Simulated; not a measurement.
Consider the redistribution: `C[O][Zr]([F])([F])[Br]` + `COB(F)Br` → `[F][Zr]([F])([Br])[Br]` + `COB(F)OC`.

Program: an electronic-structure code. Geometries: PBE0-D4/def2-TZVP. ΔE: electronic, gas phase. CCSD(T)/CBS adds triple-zeta CCSD(T) − MP2 to the extrapolated MP2 energy (def2 sets, frozen cores). DFT in def2-TZVPP. B3LYP here is the variant with VWN-RPA as its local correlation; programs differ in this. HSE06 is defined as in plane-wave codes. def2 core potentials past Kr. For Br, Zr outer-core shells are correlated without core-valence functions, which leaves a few kJ/mol of doubt a bond. Scalar relativity is left out up to krypton. Each species was taken in one conformer, which may not be the lowest.

```
             level  ΔE (kcal/mol)  difference from CCSD(T)/CBS
       LDA (SPW92)          -13.9                          0.7
         revPBE-D4          -12.4                          2.2
           BLYP-D4          -12.8                          1.8
            B97M-V          -15.7                         -1.1
           PBE0-D4          -14.7                         -0.1
        r2SCANh-D4          -15.7                         -1.1
        r2SCAN0-D4          -16.3                         -1.7
          HSE06-D4          -14.8                         -0.2
          BHLYP-D4          -16.7                         -2.1
      CAM-B3LYP-D4          -14.4                          0.2
           ωB97X-V          -13.8                          0.8
           ωB97M-V          -14.6                          0.0
            B2PLYP          -14.4                          0.2
          PBE-QIDH          -15.1                         -0.5
               PBE          -12.9                          1.7
            revPBE          -12.4                          2.2
              BLYP          -13.1                          1.5
            r2SCAN          -15.2                         -0.6
              PBE0          -14.7                         -0.1
             B3LYP          -14.7                         -0.1
           r2SCAN0          -16.3                         -1.7
             HSE06          -14.8                         -0.2
             BHLYP          -16.7                         -2.1
         CAM-B3LYP          -14.5                          0.1
           LC-ωPBE          -12.9                          1.7
RPA@PBE/def2-TZVPP          -14.4                          0.2
       HF/def2-SVP          -17.3                         -2.7
      MP2/def2-SVP          -12.7                          1.9
     CCSD/def2-SVP          -13.6                          1.0
  CCSD(T)/def2-SVP          -13.5                          1.1
     HF/def2-TZVPP          -19.0                         -4.4
    MP2/def2-TZVPP          -13.4                          1.2
SCS-MP2/def2-TZVPP          -13.6                          1.0
   CCSD/def2-TZVPP          -14.9                         -0.3
CCSD(T)/def2-TZVPP          -14.4                          0.2
     HF/def2-QZVPP          -19.2                         -4.6
SCS-MP2/def2-QZVPP          -13.8                          0.8
      HF/CBS(def2)          -19.2                         -4.6
     MP2/CBS(def2)          -13.5                          1.1
    CCSD/CBS(def2)          -15.1                         -0.5
       CCSD(T)/CBS          -14.6                            0
```

Largest T1 diagnostic among the species: 0.015.

At CCSD(T), def2-SVP lies +1.2 kcal/mol from the extrapolated value and def2-TZVPP +0.2 kcal/mol. From BLYP to BHLYP (50 % exact exchange), in def2-TZVPP and without D4, ΔE moves by −3.7 kcal/mol.

CCSD(T)/CBS has its own doubt, a few kJ/mol and more with outer-core shells, so smaller differences from it don't rank the levels.

Wall-clock times of runs on species here (5 to 12 atoms): HSE06-D4/def2-TZVPP single point, 3.1 s on 4 threads; PBE0-D4/def2-TZVPP single point (4 runs), 2.4 to 15 s each on 2 to 4 threads; CAM-B3LYP-D4/def2-TZVPP single point (4 runs), 2.8 to 17 s each on 2 to 4 threads; B3LYP-D4/def2-TZVPP single point (4 runs), 3.5 to 18 s each on 2 to 4 threads; wB97M-V/def2-TZVPP single point (4 runs), 10 to 38 s each on 2 to 4 threads; CCSD(T)/def2-TZVPP single point (4 runs), 6 s to 3.6 min each on 2 to 4 threads, plus one NVIDIA H100 GPU for one of the runs. They ran on Arm Neoverse V1 or Intel Xeon at 2.5 GHz (where recorded). Some hosts and some GPUs were shared, and the program was a development build.
